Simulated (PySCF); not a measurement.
Calculation: PySCF with PBE0-D3(BJ)/def2-TZVP. Isolated molecules, 0 K electronic values unless said otherwise. 

Reference species (SMILES): `[SiH2]=C([SiH3])[SiH3]` (neutral, multiplicity 1).

```
Item    Result
----  --------
HOMO  -7.11 eV
```

Changed species: `C=[Si]([SiH3])[SiH3]`.

Task: Give the shifts of the HOMO.

Result: the HOMO increases by 0.47 eV, to -6.64 eV.
